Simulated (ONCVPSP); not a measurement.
Logarithmic derivatives: bromine, ONCV

bromine, optimised norm-conserving Vanderbilt (ONCV), made with ONCVPSP 4.0.1 (PBE, scalar-relativistic). Core [Ne], reference 3s2 3p6 3d10 4s2 4p4 (charge +1). Waves: 3s+4s: rc 0.75 bohr, ncon 3, nbas 7, qcut 18.1 1/bohr, 2 projectors; 3p+4p: rc 0.90 bohr, ncon 4, nbas 9, qcut 18.6 1/bohr, 2 projectors; 3d: rc 0.85 bohr, ncon 3, nbas 8, qcut 15.5 1/bohr, 2 projectors, debl 0.9 Ha. Local part: polynomial inside 0.75 bohr (lpopt 1, dvloc0 0 Ha). Core correction: Teter function, fcfact 2.5, rcfact 1.45.

In the d channel the program set the typed energies aside and used -2.863, 0.250 Ha.

The phase is arctan(r·R′/R) of the radial function R(r), unwrapped; energies in Ha, scanned from -11 to 5 Ha. A pole is an energy at which the radial function vanishes at the test radius. The pseudo phase is shifted by a multiple of π to meet the all-electron one at the reference energy, and phase errors are pseudo minus all-electron; the curves can meet again beyond the range given. Levels narrower than the energy grid can be missing from the lists of poles.

```
channel  radius (bohr)  reference energy (Ha)  poles, all-electron  poles, pseudo  unbroken range about the reference energy with phases within 0.05 rad  phase error 1 Ha above the reference energy (rad)
      s           0.76                  -1.12                -4.95          -4.95                                                        the whole range                                             +0.000
      p           0.91                  -0.64                -5.23          -5.23                                                        the whole range                                             +0.000
      d           0.86                  -2.86                -0.88          -0.88                                                        the whole range                                             -0.000
```

Phases in the d channel:

```json
{"E (Ha)": "-10.96", "all-electron": "1.176", "pseudo": "1.176"}
{"E (Ha)": "-10.52", "all-electron": "1.159", "pseudo": "1.159"}
{"E (Ha)": "-10.08", "all-electron": "1.140", "pseudo": "1.141"}
{"E (Ha)": "-9.64", "all-electron": "1.119", "pseudo": "1.119"}
{"E (Ha)": "-9.20", "all-electron": "1.094", "pseudo": "1.094"}
{"E (Ha)": "-8.76", "all-electron": "1.065", "pseudo": "1.065"}
{"E (Ha)": "-8.32", "all-electron": "1.030", "pseudo": "1.030"}
{"E (Ha)": "-7.88", "all-electron": "0.988", "pseudo": "0.988"}
{"E (Ha)": "-7.44", "all-electron": "0.936", "pseudo": "0.937"}
{"E (Ha)": "-7.00", "all-electron": "0.871", "pseudo": "0.871"}
{"E (Ha)": "-6.56", "all-electron": "0.785", "pseudo": "0.785"}
{"E (Ha)": "-6.12", "all-electron": "0.670", "pseudo": "0.670"}
{"E (Ha)": "-5.68", "all-electron": "0.511", "pseudo": "0.511"}
{"E (Ha)": "-5.24", "all-electron": "0.290", "pseudo": "0.290"}
{"E (Ha)": "-4.80", "all-electron": "-0.007", "pseudo": "-0.007"}
{"E (Ha)": "-4.36", "all-electron": "-0.354", "pseudo": "-0.354"}
{"E (Ha)": "-3.92", "all-electron": "-0.683", "pseudo": "-0.683"}
{"E (Ha)": "-3.48", "all-electron": "-0.943", "pseudo": "-0.944"}
{"E (Ha)": "-3.04", "all-electron": "-1.134", "pseudo": "-1.134"}
{"E (Ha)": "-2.60", "all-electron": "-1.272", "pseudo": "-1.272"}
{"E (Ha)": "-2.16", "all-electron": "-1.375", "pseudo": "-1.375"}
{"E (Ha)": "-1.72", "all-electron": "-1.456", "pseudo": "-1.456"}
{"E (Ha)": "-1.28", "all-electron": "-1.520", "pseudo": "-1.520"}
{"E (Ha)": "-0.84", "all-electron": "-1.575", "pseudo": "-1.575"}
{"E (Ha)": "-0.40", "all-electron": "-1.622", "pseudo": "-1.622"}
{"E (Ha)": "0.04", "all-electron": "-1.665", "pseudo": "-1.665"}
{"E (Ha)": "0.48", "all-electron": "-1.705", "pseudo": "-1.705"}
{"E (Ha)": "0.92", "all-electron": "-1.743", "pseudo": "-1.743"}
{"E (Ha)": "1.36", "all-electron": "-1.781", "pseudo": "-1.781"}
{"E (Ha)": "1.80", "all-electron": "-1.820", "pseudo": "-1.820"}
{"E (Ha)": "2.24", "all-electron": "-1.860", "pseudo": "-1.860"}
{"E (Ha)": "2.68", "all-electron": "-1.903", "pseudo": "-1.903"}
{"E (Ha)": "3.12", "all-electron": "-1.950", "pseudo": "-1.949"}
{"E (Ha)": "3.56", "all-electron": "-2.003", "pseudo": "-2.002"}
{"E (Ha)": "4.00", "all-electron": "-2.063", "pseudo": "-2.062"}
{"E (Ha)": "4.44", "all-electron": "-2.134", "pseudo": "-2.132"}
{"E (Ha)": "4.88", "all-electron": "-2.219", "pseudo": "-2.216"}
```

Timing: the ONCVPSP run behind this took 3.1 s (wall time) on one thread (processor not recorded).
